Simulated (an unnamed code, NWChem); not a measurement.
How basis sets differ on CH3F3Si (methyltrifluorosilane)

The species is CH3F3Si (8 atoms), meant as a singlet with charge 0. As SMILES, `C[Si](F)(F)F`. The shape is that of a PBE0-D4/def2-TZVP optimisation.

Each level gives the dipole moment (D). The values are calculated.

| level | kind | program | value (D) | CPU time |
| --- | --- | --- | --- | --- |
| B3LYP/3-21G | global hybrid | unnamed code | 2.65 | 4.2 s |
| B3LYP/6-31G* (spherical functions) | global hybrid | NWChem | 2.30 | – |
| B3LYP/6-31G* (Cartesian functions) | global hybrid | unnamed code | 2.30 | 8.3 s |
| B3LYP/6-31G** (spherical functions) | global hybrid | unnamed code | 2.31 | 8.8 s |
| B3LYP/6-311+G** | global hybrid | NWChem | 2.62 | – |

The values span 2.30 to 2.65 D. Sets without polarisation functions give poor dipoles. Times are those of the runs behind each value, whatever else they computed, on shared processors of several kinds: orders of magnitude only.

Hardware used for the timed runs behind this: one thread of various AMD EPYC, Arm Neoverse and Intel Xeon processors. The hosts were shared, and the unnamed code was a development build.
